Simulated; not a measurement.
Results of a calculation; reference values are marked as such.
All-electron atom: Al IV in 1s1 2s2 2p6 3s1 (not the ground configuration). Level of theory: scalar-relativistic Kohn-Sham, PBE, spin-polarised, spherical densities, finite nucleus; open shells are filled with parallel spins first; Fermi nuclear charge, rms radius 3.061 fm (a radial shooting solver on a logarithmic mesh with Libxc functionals).

Local quantities along the radius. ELF = 1/(1 + alpha^2) is the electron localisation function; alpha = (tau - tau_W)/tau_unif compares the Pauli kinetic energy density with that of the uniform gas (summed over spins); 4 pi r^2 rho is in e/bohr. tau is taken from the large components.

r (bohr)    ELF      alpha  4 pi r^2 rho
0.007788  1.000    0.02227        0.5083
0.009822  0.999    0.02383        0.7651
0.01239   0.999    0.02603         1.136
0.01562   0.999    0.02914         1.657
0.01986   0.999    0.03386         2.392
0.02504   0.998    0.04075         3.317
0.03158   0.997    0.05154         4.441
0.03983   0.995    0.06937         5.692
0.05063   0.990     0.1023         6.951
0.06386   0.974     0.1632         7.887
0.08053   0.924     0.2871         8.291
0.1016    0.769     0.5485         8.066
0.1291    0.453      1.099         7.442
0.1628    0.228      1.840         7.157
0.2053    0.215      1.911         7.986
0.259     0.411      1.198         10.16
0.3292    0.693     0.6653         12.84
0.4151    0.831     0.4515         14.06
0.5236    0.869     0.3876         12.64
0.6603    0.842     0.4334         8.970
0.8327    0.660     0.7169         4.910
1.059     0.211      1.934         2.110
1.335     0.140      2.474         1.040
1.684     0.714     0.6335        0.7571
2.123     0.988     0.1082        0.5180
2.699     1.000    0.01909        0.2243
3.404     1.000   0.003839       0.05704
4.293     1.000  0.0008109      0.007248
5.413     1.000  0.0001745     0.0003896

On this mesh the ELF has minima near r = 0.18, 1.2 bohr, which separate the shells, and maxima near 0.52 (0.87).

Timing: the run behind this took 0.33 s on one thread of Intel Xeon Platinum 8259CL. The host was shared with other jobs, which can slow a run.
